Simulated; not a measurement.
Harmonic frequencies (cm⁻¹) at PBE0-D4/def2-TZVP from the program: 132, 138, 267, 274, 360, 438, 538, 595, 621, 738, 889, 1164, 1200, 1310, 1688, 2004, 2015, 3201.

Problem. Which molecule is it?
A. `C=[N][InH2]`
B. `F/C=[C](/F)[GaH2]`
C. `C=[CH][Ga]([F])[F]`
D. `[BH2][GaH][SiH3]`

Solution. B.

Wall-clock times of runs on species here: PBE0-D4/def2-TZVP vibrational analysis (4 runs), 58 s to 2.3 min each. They ran on 2 to 4 threads of various AMD EPYC, Arm Neoverse and Intel Xeon processors. Shared hosts; development build.
